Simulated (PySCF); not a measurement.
How methods differ on the ionisation energy of Cm⁸¹⁺

Cm⁸¹⁺ [Ne] 3s2 3p3 (4S) → Cm⁸²⁺ [Ne] 3s2 3p2 (3P), as a difference of total energies. Computed with PySCF 2.14 in an even-tempered Gaussian basis (16 s from 30 bohr⁻², ratio 2.5; 10 p from 39 bohr⁻², ratio 2.5; 4 d from 150 bohr⁻², ratio 2.7; 4 f from 220 bohr⁻², ratio 2.7), with no relativity, point nucleus. Correlated levels: outer shells: 1s2 frozen; virtual orbitals above 40 to 60 times the deepest correlated orbital energy dropped. The calculations carry no spin-orbit coupling.

```tsv
method	ionisation energy (eV)
UHF	10958.6
LDA	10958.3
PBE	10959.6
PBE0	10959.7
r2SCAN	10960.8
B2PLYP	10959.6
MN15	10971.7
MP2 (outer shells)	10958.2
SCS-MP2 (outer shells)	10957.7
```

Spin-orbit coupling is strong in these open shells (close to jj coupling). The scalar numbers leave it out and a first-order estimate fails, so it can dominate the gap to the real levels.

The ground level that NIST lists for one species does not belong to the high-spin term computed here, so part of any gap is the choice of state.

All relativistic terms are absent from these numbers, so their closeness to the reference says little about the methods.

For comparison: 11270 ± 160 eV (theoretical estimate listed by NIST; NIST Atomic Spectra Database, ionization energies).
